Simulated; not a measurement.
`B[AsH]C[SiH3]` + `C[CH2][GeH3]` → `B[CH2][GeH3]` + `C[AsH]C[SiH3]`  (redistribution)

Computed with an electronic-structure code on PBE0-D4/def2-TZVP structures; ΔE is electronic, products minus reactants. CBS: MP2 limit from def2 TZ/QZ plus the TZ coupled-cluster correction, frozen cores. DFT in def2-TZVPP. For As, Ge outer-core shells are correlated without core-valence functions, which leaves a few kJ/mol of doubt a bond. Scalar relativity is left out up to krypton. Each species was taken in one conformer, which may not be the lowest.

| level | ΔE (kJ/mol) |
| --- | --- |
| r2SCAN | -21.2 |
| SCS-MP2/def2-QZVPP | -24.4 |

(1) What does CCSD(T)/CBS give? (An estimate is asked.)

Largest T1 diagnostic among the species: 0.014.

Results:

(1) The program gave: -19.2 kJ/mol. The listed levels differ from it by -2.0, -5.2 kJ/mol.

CCSD(T)/CBS has its own doubt, a few kJ/mol and more with outer-core shells, so smaller differences from it don't rank the levels.

Wall-clock times of runs on species here: CCSD(T)/def2-TZVPP single point (4 runs), 76 s to 4.1 min each. They ran on 2 to 4 threads of Arm Neoverse V2 or virtual AMD Turin. Shared hosts; development build.
